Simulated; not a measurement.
Neutral thulium, 69 electrons, occupied as [Xe] 4f13 6s2. Method: scalar-relativistic Kohn-Sham, exchange-only B88, spin-unpolarised, spherical densities, finite nucleus; Fermi nuclear charge, rms radius 5.2256 fm; computed with a radial shooting solver on a logarithmic mesh with Libxc functionals.

Normalised radial functions P(r) = r R(r), r in bohr:

| r | 4p | 5s | 6s |
|---|---|---|---|
| 0.001583 | 0.0075 | 0.0723 | 0.0192 |
| 0.002538 | 0.0166 | 0.1007 | 0.0268 |
| 0.004037 | 0.0360 | 0.1328 | 0.0353 |
| 0.006472 | 0.0777 | 0.1610 | 0.0428 |
| 0.01029 | 0.1591 | 0.1644 | 0.0437 |
| 0.0165 | 0.3053 | 0.1087 | 0.0289 |
| 0.02625 | 0.5040 | -0.0324 | -0.0086 |
| 0.04208 | 0.6381 | -0.2166 | -0.0575 |
| 0.06692 | 0.3983 | -0.2340 | -0.0620 |
| 0.1073 | -0.4037 | 0.1086 | 0.0292 |
| 0.1706 | -0.9216 | 0.3793 | 0.1003 |
| 0.2736 | 0.1600 | -0.1561 | -0.0437 |
| 0.4351 | 1.5407 | -0.5312 | -0.1361 |
| 0.6975 | 1.0922 | 0.4292 | 0.1291 |
| 1.109 | 0.2286 | 1.0622 | 0.2145 |
| 1.779 | 0.0109 | 0.5635 | -0.1764 |
| 2.829 | 0.0001 | 0.0999 | -0.5245 |
| 4.535 | 0.0000 | 0.0043 | -0.4638 |
| 7.212 | 0.0000 | 0.0000 | -0.1839 |
| 11.56 | 0.0000 | 0.0000 | -0.0272 |

4p: eigenvalue -325.20 eV, 2 radial nodes at r = 0.0871, 0.262 bohr, <r> = 0.528 bohr, 90 % of the charge inside 0.769 bohr. 5s: eigenvalue -52.357 eV, 4 radial nodes at r = 0.0241, 0.0957, 0.249, 0.590 bohr, <r> = 1.23 bohr, 90 % of the charge inside 1.78 bohr. 6s: eigenvalue -3.280 eV, 5 radial nodes at r = 0.0241, 0.0956, 0.248, 0.577, 1.49 bohr, <r> = 4.05 bohr, 90 % of the charge inside 6.10 bohr.

Run time: the calculation behind this needed 0.55 s of wall time on one thread (processor not recorded).
